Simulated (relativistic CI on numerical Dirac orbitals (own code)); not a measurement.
Sensitivity of the levels of Db67+ to α and to the nuclear radius

Method of calculation: Dirac-Coulomb-Breit CI, KLI orbitals optimised for each configuration, derivatives by finite differences, unscaled Slater integrals, QED left out (own radial code, finite nucleus).

Configuration list (outside the closed core [Ar] 3d10): 4s2.4p6.4d2, 4s2.4p6.4d.4f, 4s2.4p5.4d3, 4s2.4p6.4f2, 4s2.4p4.4d4, 4s.4p6.4d2.4f, 4p6.4d4, 4s2.4p6.4f.5s. Levels of other configurations are missing.

With x = (α/α₀)² − 1 an excitation energy changes as ω = ω₀ + qx; K = 2q/ω₀ is the relative enhancement. Terms are leading LS components, so labels can repeat. The field-shift factor is F = δν/δ⟨r²⟩ for the transition from the lowest level.

Lowest level 4s2.4p6.4d2 3F_2.

```tsv
Level	ω₀ (cm⁻¹)	q (cm⁻¹)	K	F (GHz/fm²)
4s2.4p6.4d2 3P_0	116316	12100	0.208	0.633
4s2.4p6.4d2 3F_3	928003	990300	2.13	166
4s2.4p6.4d2 3P_2	979163	991700	2.03	167
4s2.4p6.4d2 3P_1	1000979	995800	1.99	168
4s2.4p6.4d2 1G_4	1005281	990300	1.97	169
4s2.4p6.4d2 3F_4	1897938	1.981e+06	2.09	332
4s2.4p6.4d2 1D_2	1938141	1.985e+06	2.05	335
4s2.4p6.4d2 1S_0	2046645	1.988e+06	1.94	336
4s2.4p5.4d3 3D°_2	2288067	202800	0.177	202
4s2.4p5.4d3 3P°_1	2329340	218200	0.187	211
4s2.4p5.4d3 3P°_0	2336478	201900	0.173	212
4s2.4p5.4d3 3F°_3	2352237	200500	0.17	200
4s2.4p5.4d3 5F°_3	3150708	1.184e+06	0.752	366
```

At this charge energies of transitions that change n are usually good to better than 1 %, and those within a shell (Δn = 0) to a few per cent.
